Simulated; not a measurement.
**Which is lower?**

The two ends of one reaction step of CH$_{5}$ClFSi (charge -1), closed shell (PBE0-D4/def2-TZVPD).

A:

```
atom    x (Å)    y (Å)    z (Å)
  F1  -0.9630  -1.4972   0.6326
  C2  -0.6231   0.6250  -0.5855
 Si3   0.5014  -0.5333   0.4901
 Cl4   0.1052   2.1197  -1.2911
  H5  -1.0226   0.0617  -1.4294
  H6  -1.4731   0.9605   0.0094
  H7   1.1937  -1.7241  -0.1393
  H8   0.5234  -0.3903   1.9976
  H9   1.7581   0.3780   0.3156
```

B:

F1  (-1.869, -0.860, 0.707)
C2  (-1.040, -0.046, -0.101)
Si3  (0.810, -0.187, 0.335)
Cl4  (0.816, 1.590, -1.709)
H5  (-1.204, -0.333, -1.141)
H6  (-1.376, 0.986, 0.011)
H7  (1.691, -0.921, -0.610)
H8  (0.722, -1.193, 1.483)
H9  (1.449, 0.964, 1.026)
(Å)

Basis: def2-TZVPPD; cores frozen in the correlated methods. B3LYP uses VWN-RPA correlation.

Q: Which structure is lower at CCSD(T), and by how much? (To be estimated.)

A: Computed: A, by 0.136 eV (electronic energy, against the other). By their contacts, A is CH₅ClFSi ([F][SiH3][CH2][Cl]), total charge -1 and B is a complex of CH₅FSi ([F][CH2][SiH3]) + Cl, total charge -1.

Q: Do the other methods give the same order? (A judgement: the text doesn't fix the answer.)

A: Computed: Not all: HF gives the other order.

| method | E(B) − E(A) (eV) |
| --- | --- |
| SPW92 | 0.194 |
| PBE-D4 | 0.113 |
| BLYP-D4 | 0.052 |
| r2SCAN-D4 | 0.116 |
| B97M-V | 0.146 |
| PBE0-D4 | 0.093 |
| B3LYP-D4 | 0.047 |
| r2SCAN0-D4 | 0.102 |
| BHLYP-D4 | 0.018 |
| CAM-B3LYP-D4 | 0.069 |
| wB97X-V | 0.080 |
| wB97M-V | 0.089 |
| B2PLYP | 0.096 |
| PBE-QIDH | 0.132 |
| RPA on PBE | 0.144 |
| HF | -0.150 |
| MP2 | 0.194 |
| CCSD | 0.103 |
| CCSD(T) | 0.136 |

T1 diagnostic: at most 0.012.

Labels in which every atom is bracketed show which atoms are joined, not bond orders.

For scale, one of the runs: CCSD(T)/def2-TZVPPD, 261 basis functions, launched by `dft run in.yaml --threads 4 --pin off --events-out ev --progress --plain --max-ram 9574MiB`. The run took 2.8 min on 4 CPU threads of an Intel Xeon (shared host), with 6 GiB of host memory at its peak.
